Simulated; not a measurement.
Ta(CH2)Cl3 (CH₂Cl₃Ta). Total charge 0; singlet. Geometry r2SCAN-D4/def2-SVP, basis def2-TZVP.

```json
{"run": "A", "HOMO (eV)": "-6.96", "LUMO (eV)": "-2.81"}
{"run": "B", "HOMO (eV)": "-6.06", "LUMO (eV)": "-3.52"}
{"run": "C", "HOMO (eV)": "-6.71", "LUMO (eV)": "-2.99"}
{"run": "D", "HOMO (eV)": "-9.09", "LUMO (eV)": "-0.66"}
```

In the def2 sets Ta takes a core potential; there is no spin–orbit coupling. B3LYP takes the VWN-RPA correlation.

Problem. The runs used B3LYP, PBE0, r2SCAN, ωB97M-V. Estimate which is which.

Solution. A PBE0 (25 % exact exchange); B r2SCAN (0 % exact exchange); C B3LYP (20 % exact exchange); D ωB97M-V (range-separated). Exact exchange lowers occupied and raises empty levels; among semilocal functionals meta-GGAs tend to open the gap a little, and such runs are hard to tell apart. The gap grows from 2.54 eV (r2SCAN) to 8.43 eV (ωB97M-V). The restricted singlet is unstable towards broken spin symmetry in Hartree–Fock (as tested in another run); at PBE0-D4/def2-TZVP, r2SCAN-D4/def2-TZVP, B3LYP-D4/def2-TZVP, ωB97M-V/def2-TZVP this wasn't settled.

Wall time of the runs with 7 atoms in the input: B3LYP-D4/def2-TZVP single point, 3.6 s; PBE0-D4/def2-TZVP single point, 3.6 s; r2SCAN-D4/def2-TZVP single point, 6.5 s; wB97M-V/def2-TZVP single point, 12 s. They ran on 4 threads of Arm Neoverse V1. This isn't a like-for-like benchmark. The hosts were shared, so the times are rough. The program was a development build.
